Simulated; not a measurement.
Results of a calculation; reference values are marked as such.
P, 15 electrons, occupied as [Ne] 3s1.75 3p3 4s0.25 (fractional occupations, a model configuration). Code: a radial shooting solver on a logarithmic mesh with Libxc functionals. Model: non-relativistic Kohn-Sham, B86b exchange with PBE correlation, spin-unpolarised, spherical densities, point nucleus.

Local quantities along the radius. ELF = 1/(1 + alpha^2) is the electron localisation function; alpha = (tau - tau_W)/tau_unif compares the Pauli kinetic energy density with that of the uniform gas.

r (bohr),ELF,alpha
0.003869,1.000,0.009304
0.004469,1.000,0.009532
0.00512,1.000,0.009786
0.005913,1.000,0.01010
0.006828,1.000,0.01049
0.007886,1.000,0.01095
0.009035,1.000,0.01147
0.01043,1.000,0.01214
0.01205,1.000,0.01297
0.01392,1.000,0.01399
0.01607,1.000,0.01528
0.01841,1.000,0.01682
0.02127,1.000,0.01892
0.02456,1.000,0.02167
0.02836,0.999,0.02535
0.03249,0.999,0.03008
0.03753,0.999,0.03705
0.04334,0.998,0.04714
0.05005,0.996,0.06223
0.05781,0.993,0.08560
0.06623,0.986,0.1206
0.07648,0.968,0.1816
0.08833,0.924,0.2864
0.102,0.820,0.4684
0.1169,0.638,0.7530
0.135,0.411,1.197
0.1559,0.261,1.681
0.18,0.217,1.900
0.2079,0.265,1.663
0.2382,0.398,1.230
0.2751,0.587,0.8384
0.3177,0.738,0.5956
0.3669,0.822,0.4656
0.4203,0.857,0.4078
0.4855,0.864,0.3960
0.5606,0.838,0.4399
0.6475,0.743,0.5883
0.7478,0.498,1.004
0.8567,0.208,1.951
0.9894,0.086,3.264
1.143,0.107,2.893
1.32,0.316,1.470
1.512,0.637,0.7542
1.746,0.794,0.5100
2.016,0.817,0.4727
2.329,0.781,0.5301
2.689,0.688,0.6735
3.081,0.534,0.9345
3.558,0.311,1.490
4.11,0.119,2.719
4.746,0.034,5.291
5.438,0.015,8.236
6.28,0.016,7.891
7.252,0.051,4.317
8.376,0.257,1.698
9.673,0.743,0.5879
11.08,0.960,0.2040
12.8,0.996,0.06275
14.78,1.000,0.01796
17.07,1.000,0.004698
19.56,1.000,0.001192

On this mesh the ELF has minima near r = 0.18, 0.99, 5.4 bohr, which separate the shells, and maxima near 0.49 (0.86), 2.0 (0.82).

Self-consistent cycle (total energy in hartree, residual of the potential): 1: -340.987983, 1e+00; 2: -341.031571, 8e-01; 3: -341.062296, 3e-02; 4: -341.062552, 6e-03; 5: -341.062559, 1e-03; 6: -341.062559, 3e-04; 7: -341.062559, 7e-05; 8: -341.062559, 5e-06; 9: -341.062559, 5e-07; 10: -341.062559, 9e-07; 11: -341.062559, 6e-08; 12: -341.062559, 2e-09.

The run behind this needed 0.06 s of wall time on one thread of Arm Neoverse V2. The host was shared with other jobs.
